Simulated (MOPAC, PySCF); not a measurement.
H8O8Si2 with the pieces (SMILES) O[Si](O)(O)O[Si](O)(O)O, neutral singlet in the gas phase. 

Cartesian coordinates (Å):
```xyz
18

O      2.9431    -0.1402    -0.3686
Si     1.4282    -0.7420    -0.1728
O      1.1545    -1.8848    -1.3138
O      1.2353    -1.2841     1.3592
O      0.3208     0.5153    -0.3779
Si    -1.3097     0.4080    -0.6470
O     -1.8061     1.4867    -1.7784
O     -1.5333    -1.1592    -1.1821
O     -2.1550     0.7047     0.7166
H      3.2673    -0.1347    -1.2735
H      0.2028    -2.0300    -1.4430
H      0.8906    -0.6142     1.9717
H     -1.5199     1.3165    -2.6800
H     -2.3774    -1.5614    -0.9541
H     -1.5998     0.8237     1.5075
O      0.0897     1.1101     2.2903
H      0.4122     1.4029     1.4197
H      0.3570     1.7826     2.9262
```
Charge 0, multiplicity 1.

All levels are single points at this geometry (PBE0-D3(BJ)/def2-SVP); Pople sets use spherical d functions. Orbital energies aren't observables, and empty levels follow the basis.

```
level                            HOMO (eV)  LUMO (eV)  gap (eV)  dipole (D)  vertical IE, Delta-SCF (eV)
-------------------------------  ---------  ---------  --------  ----------  ---------------------------
B3LYP-D3(BJ)/def2-TZVP in PySCF      -8.67      -0.43      8.24        2.13                        10.68
PBE-D3(BJ)/def2-TZVP in PySCF        -7.18      -0.94      6.24        2.09                            –
ωB97X-D3(BJ)/def2-TZVP in PySCF     -11.57       1.86     13.43        2.13                        11.57
PBE/6-31G* in PySCF                  -6.73      -0.27      6.46        2.24                            –
HF/6-31G* in PySCF                  -13.30       4.26     17.56        2.33                        12.73
AM1 in MOPAC                        -12.24       1.37     13.61        1.80                            –
```
